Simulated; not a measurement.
O2+, configuration [He] 2s2 2p1 3p1 (not the ground configuration). Calculated with a radial shooting solver on a logarithmic mesh with Libxc functionals: scalar-relativistic Kohn-Sham, PBE, spin-polarised, spherical densities, finite nucleus; open shells are filled with parallel spins first; Fermi nuclear charge, rms radius 2.6991 fm.

Local quantities along the radius. ELF = 1/(1 + alpha^2) is the electron localisation function; alpha = (tau - tau_W)/tau_unif compares the Pauli kinetic energy density with that of the uniform gas (summed over spins); s = |grad rho|/(2 (3 pi^2)^(1/3) rho^(4/3)) is the reduced gradient; -r V(r) is the screened charge that the Kohn-Sham potential of spin up presents (atomic units); 4 pi r^2 rho is in e/bohr. tau is taken from the large components.

| r (bohr) | ELF | alpha | s | -r V(r) | 4 pi r^2 rho |
|---|---|---|---|---|---|
| 0.006275 | 1.000 | 0.001503 | 0.4045 | 7.947 | 0.1444 |
| 0.007914 | 1.000 | 0.001552 | 0.4053 | 7.925 | 0.2235 |
| 0.009981 | 1.000 | 0.001620 | 0.4076 | 7.896 | 0.3436 |
| 0.01269 | 1.000 | 0.001716 | 0.4116 | 7.859 | 0.5312 |
| 0.016 | 1.000 | 0.001845 | 0.4175 | 7.814 | 0.8005 |
| 0.02018 | 1.000 | 0.002025 | 0.4256 | 7.756 | 1.190 |
| 0.02545 | 1.000 | 0.002282 | 0.4365 | 7.683 | 1.738 |
| 0.03235 | 1.000 | 0.002675 | 0.4516 | 7.587 | 2.513 |
| 0.0408 | 1.000 | 0.003260 | 0.4711 | 7.472 | 3.489 |
| 0.05145 | 1.000 | 0.004202 | 0.4971 | 7.330 | 4.678 |
| 0.06489 | 1.000 | 0.005815 | 0.5320 | 7.158 | 6.004 |
| 0.08249 | 1.000 | 0.008960 | 0.5814 | 6.946 | 7.335 |
| 0.104 | 1.000 | 0.01530 | 0.6479 | 6.708 | 8.297 |
| 0.1312 | 0.999 | 0.03016 | 0.7418 | 6.440 | 8.608 |
| 0.1654 | 0.995 | 0.07059 | 0.8762 | 6.144 | 8.026 |
| 0.2103 | 0.958 | 0.2086 | 1.073 | 5.813 | 6.525 |
| 0.2652 | 0.669 | 0.7033 | 1.298 | 5.476 | 4.654 |
| 0.3345 | 0.167 | 2.230 | 1.352 | 5.125 | 3.093 |
| 0.4218 | 0.076 | 3.484 | 0.8525 | 4.713 | 2.422 |
| 0.5363 | 0.263 | 1.675 | 0.3764 | 4.459 | 2.681 |
| 0.6763 | 0.740 | 0.5928 | 0.4318 | 4.176 | 3.214 |
| 0.8529 | 0.895 | 0.3420 | 0.6780 | 3.861 | 3.230 |
| 1.076 | 0.874 | 0.3795 | 1.033 | 3.525 | 2.469 |
| 1.356 | 0.524 | 0.9526 | 1.521 | 3.204 | 1.402 |
| 1.724 | 0.069 | 3.663 | 1.772 | 2.954 | 0.6536 |
| 2.175 | 0.080 | 3.395 | 0.9287 | 2.732 | 0.4387 |
| 2.743 | 0.334 | 1.411 | 0.8352 | 2.841 | 0.4285 |
| 3.459 | 0.429 | 1.154 | 1.551 | 2.666 | 0.3210 |
| 4.397 | 0.271 | 1.640 | 2.925 | 2.488 | 0.1407 |
| 5.545 | 0.075 | 3.504 | 6.036 | 2.438 | 0.03553 |
| 6.993 | 0.007 | 12.14 | 15.45 | 2.288 | 0.004369 |
| 8.819 | 0.000 | 76.54 | 51.57 | 2.119 | 0.0002187 |

On this mesh the ELF has minima near r = 0.42, 1.9 bohr, which separate the shells, and maxima near 0.96 (0.90), 3.5 (0.43).

Cost: the run behind this took 0.13 s of wall time on one thread (processor not recorded).
